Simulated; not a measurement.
Results of a calculation; reference values are marked as such.
The californium ion Cf74+, configuration [Ar] 3d6. Code: a radial shooting solver on a logarithmic mesh with Libxc functionals. Model: scalar-relativistic Kohn-Sham, SCAN, spin-polarised, spherical densities, finite nucleus; open shells are filled with parallel spins first (spin-orbit coupling, left out, can overturn this in heavy ions); meta-GGA in the generalised Kohn-Sham scheme; Fermi nuclear charge, rms radius 5.84 fm (estimated from 0.836 A^(1/3) + 0.57 fm).

Radial electron density D(r) = 4 pi r^2 rho(r):

| r (bohr) | D(r) (e/bohr) | spin D(r) |
|---|---|---|
| 0.0008769 | 26.18 | -0.000723 |
| 0.001088 | 34.04 | -0.000931 |
| 0.001351 | 43.78 | -0.00118 |
| 0.001663 | 55.08 | -0.00147 |
| 0.002064 | 68.80 | -0.00180 |
| 0.002562 | 84.27 | -0.00216 |
| 0.003179 | 100.7 | -0.00250 |
| 0.003946 | 116.9 | -0.00277 |
| 0.004858 | 130.5 | -0.00282 |
| 0.006029 | 140.4 | -0.00236 |
| 0.007483 | 143.9 | -0.000477 |
| 0.009287 | 140.6 | 0.00545 |
| 0.01153 | 132.4 | 0.0234 |
| 0.01419 | 125.0 | 0.0713 |
| 0.01761 | 124.9 | 0.207 |
| 0.02186 | 137.9 | 0.560 |
| 0.02713 | 161.6 | 1.41 |
| 0.0334 | 181.8 | 3.20 |
| 0.04146 | 182.8 | 6.83 |
| 0.05145 | 157.7 | 13.0 |
| 0.06386 | 125.3 | 21.8 |
| 0.07925 | 114.1 | 31.0 |
| 0.09758 | 125.6 | 35.9 |
| 0.1211 | 128.2 | 33.0 |
| 0.1503 | 95.99 | 22.3 |
| 0.1865 | 46.89 | 10.4 |
| 0.2315 | 13.69 | 3.07 |
| 0.285 | 2.342 | 0.553 |
| 0.3538 | 0.1812 | 0.0470 |
| 0.4391 | 0.005717 | 0.00167 |

D(r) has 3 maxima, at r = 0.00748, 0.0377, 0.112 bohr, and minima at 0.0159, 0.0774 bohr, inside which lie 1.84, 11.01 electrons.

The run behind this took 0.12 s on one thread (processor not recorded).
